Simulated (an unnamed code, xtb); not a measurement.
One start relaxed at several levels (xtb for GFN2-xTB, else the unnamed code in def2-TZVP; the unnamed code runs restricted): Ge2H10Si2 (intended: SMILES [GeH3][SiH2][SiH2][GeH3]), torsions set: Ge1-Si2-Si3-Ge4 = 0 deg, H5-Ge1-Si2-Si3 = -60 deg, Si2-Si3-Ge4-H12 = 180 deg.

```xyz
14

Ge     1.4242    -0.3208    -1.4887
Si    -0.6843    -1.1477    -1.0232
Si    -1.4490    -0.1812     0.8368
Ge     0.1438     1.2977     1.6257
H      1.3447     1.2137    -1.6921
H      2.3707    -0.6419    -0.3041
H      1.9634    -0.9927    -2.7771
H     -0.6128    -2.6033    -0.8285
H     -1.5883    -0.8392    -2.1408
H     -1.7048    -1.2124     1.8531
H     -2.6929     0.5440     0.5395
H     -0.3816     1.9727     2.9182
H      1.4554     0.5306     1.9314
H      0.4114     2.3806     0.5496
```
Charge 0, spin multiplicity 1.

The start has about C2v symmetry, which a relaxation tends to keep; saddle points are then followed down their imaginary modes, and whether a run stops on one can hang on numerical noise. Bonds are judged by distance (1.2 times the sum of covalent radii, 1.32 for bridging hydrogen, 1.5 where pieces are held stiffly; atoms across a flat four-ring of two O, N, S or halogen bridges, and doubly bridged s-block atoms, are not joined).

| level | first stationary point | lowering from it (kcal/mol) | final structure | point group | Ge–Si bonds (Å) | Si–Si bonds (Å) | Ge–H bonds (Å) | lowest mode (cm⁻¹) | rough cost (core-s, shared machine) |
|---|---|---|---|---|---|---|---|---|---|
| GFN2-xTB | saddle of order 1 or more (46i, 15i cm⁻¹; values under 20i may be noise) | 0.2 | same bonds | C2 | 2.341 | 2.329 | 1.501 to 1.502 | 12 | - |
| PBE | first-order saddle, 48i cm⁻¹ | 1.1 | same bonds | C2 | 2.394 | 2.348 | 1.548 | 23 | 800 |
| PBE0 | first-order saddle, 50i cm⁻¹ | 1.2 | same bonds | C2 | (withheld) | (withheld) | (withheld) | 23 | 2000 |

Problem. Estimate the withheld PBE0 entries.

Solution. 
- PBE0, Ge–Si bonds (Å): 2.383
- PBE0, Si–Si bonds (Å): 2.340
- PBE0, Ge–H bonds (Å): 1.538

PBE: Another start of this set ends 0.21 kcal/mol lower at this level (same bonds; that end against this one: another conformation, Ge–Si–Si–Ge torsions 180° against 63°; C2h).
PBE0: Another start of this set ends 0.18 kcal/mol lower at this level (same bonds; that end against this one: another conformation, Ge–Si–Si–Ge torsions 180° against 62°; C2h).
